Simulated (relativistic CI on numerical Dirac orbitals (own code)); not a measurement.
**Slater and spin-orbit integrals, Es¹¹⁺**

Computed by Dirac-Coulomb-Breit CI, orbitals from a KLI potential per configuration, QED by a radiative potential, unscaled Slater integrals (own radial code, finite nucleus).

Slater integrals F^k, G^k are unscaled and averaged over j, outside the closed core [Xe] 4f14 5d10 6s2; ζ comes from projecting the Hamiltonian with its Breit term on Σ l·s of the shell.

- 5f⁶6p²: F^2(5f,5f) = 110480, F^4(5f,5f) = 73866, F^6(5f,5f) = 54908, ζ(5f) = 4968.6, F^2(6p,6p) = 81263, F^2(5f,6p) = 75062, G^2(5f,6p) = 41136, G^4(5f,6p) = 32568, ζ(6p) = 120650 cm⁻¹; <r>(5f) = 0.9246, <r^2>(5f) = 0.9833, <r>(6p) = 1.327, <r^2>(6p) = 1.956 (bohr units).
- 5f⁷7s: F^2(5f,5f) = 110350, F^4(5f,5f) = 73796, F^6(5f,5f) = 54859, ζ(5f) = 4710.3, G^3(5f,7s) = 8597.9 cm⁻¹; <r>(5f) = 0.9267, <r^2>(5f) = 0.9874, <r>(7s) = 2.092, <r^2>(7s) = 4.832 (bohr units).

Averages of the first 2 configurations, taken without configuration mixing, which lowers the lowest level and can move excited configurations by several eV; other configurations of the list can lie among them:

```csv
Configuration,Parity,States,Average energy above the lowest level (eV)
5f⁶6p²,even,45045,44.1
5f⁷7s,odd,6864,113.2
```

Timing: the calculation behind this took 11 s of wall time on one thread (processor not recorded).
